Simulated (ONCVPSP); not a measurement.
**Before and after: ONCV potential for polonium**

polonium, optimised norm-conserving Vanderbilt (ONCV), made with ONCVPSP 4.0.1 (LDA (Perdew-Wang 92), scalar-relativistic). Core [Xe] 4f14, reference 5d10 6s1 6p5. Waves: 6s: rc 1.60 bohr, ncon 3, nbas 8, qcut 3.2 1/bohr, 2 projectors, debl 1.7 Ha; 6p: rc 2.25 bohr, ncon 5, nbas 8, qcut 4.4 1/bohr, 3 projectors, debl 3 Ha; 5d: rc 1.25 bohr, ncon 3, nbas 8, qcut 8.4 1/bohr, 3 projectors, debl 3.7 Ha. Local part: polynomial inside 1.00 bohr (lpopt 2, dvloc0 1 Ha). Core correction: none.

All-electron outer shells of the reference configuration (LDA (PZ), scalar-relativistic, ld1.x):

| shell | level (eV) | outermost node (bohr) | outermost maximum (bohr) |
| --- | --- | --- | --- |
| 5s | -173.82 | 0.43 | 0.76 |
| 5p | -107.95 | 0.47 | 0.83 |
| 5d | -34.90 | 0.50 | 0.99 |
| 6s | -18.19 | 0.95 | 1.77 |
| 6p | -6.44 | 1.10 | 2.27 |

Change: s: qcut 3.5; p: qcut 4.8; d: qcut 9.2.

Cutoffs: the cutoffs (Ha) at which the residual kinetic energy of the hardest occupied pseudo-wave falls to 1 and 0.1 mHa per electron; they do not see the model core or the augmentation charge, which bear on the density cutoff. Errors are all-electron minus pseudo energies relative to the spin-unpolarised reference configuration.

**Question.** How do hardness, ghosts and transferability respond?

**Answer.** The potential gets neither clearly harder nor softer (28 Ha and 65 Ha → 28 Ha and 42 Ha); the bound ghosts move from s to p, s; the lowest positive-energy flag moves from p at 135.4 eV to p at 43.7 eV; of the 4 tests that both files solve, the error grows in 0 and shrinks in 1 by more than 15 % and 0.3 meV (median size 16.4 → 14.0 meV); the range in which the p phases agree narrows (upper end 4.9 → 1.6).

| quantity | base | changed |
| --- | --- | --- |
| cutoff, loose | 28 Ha | 28 Ha |
| cutoff, tight | 65 Ha | 42 Ha |
| loose cutoff by channel | s 23 Ha, p 6.9 Ha, d 28 Ha | s 13 Ha, p 7.0 Ha, d 28 Ha |
| bound ghosts | s | s, p |
| GHOST(+) flags under 300 eV | p at 135.4 eV | p at 43.7 eV |
| error for 5d10 6s2 6p4, meV [ΔE -11.57 eV] | -2.3 | -0.7 |
| error for 5d10 6s2 6p3, meV [ΔE -2.14 eV] | -10 | -8.5 |
| error for 5d10 6s2 6p2, meV [ΔE 15.14 eV] | -22 | -20 |
| error for 5d9 6s2 6p4, meV [ΔE 28.29 eV] | -104 | -115 |
| s: phases at 1.62 bohr within 0.05 rad from the reference energy up to (Ha; the scan ends near 5) | to the end of the scan | to the end of the scan |
| p: phases at 2.28 bohr within 0.05 rad from the reference energy up to (Ha; the scan ends near 5) | 4.9 | 1.6 |
| d: phases at 1.27 bohr within 0.05 rad from the reference energy up to (Ha; the scan ends near 5) | to the end of the scan | to the end of the scan |

Base: The cutoffs count occupied waves only; projector 2 of the s channel, the hardest unoccupied one, needs 89 Ha at the loose tolerance. Changed file: The cutoffs count occupied waves only; projector 2 of the s channel, the hardest unoccupied one, needs 81 Ha at the loose tolerance. A true bound ghost makes a file unfit for plane-wave use even where its test errors are small: the radial tests pick states by their node count and pass the ghost by.

The phases are scanned on a grid, which can step over a narrow ghost, so a range of agreement may be shorter than given.

Of two timed runs behind this, the shorter needed 8.2 s of wall time and the longer 8.6 s, on one thread (processor not recorded).
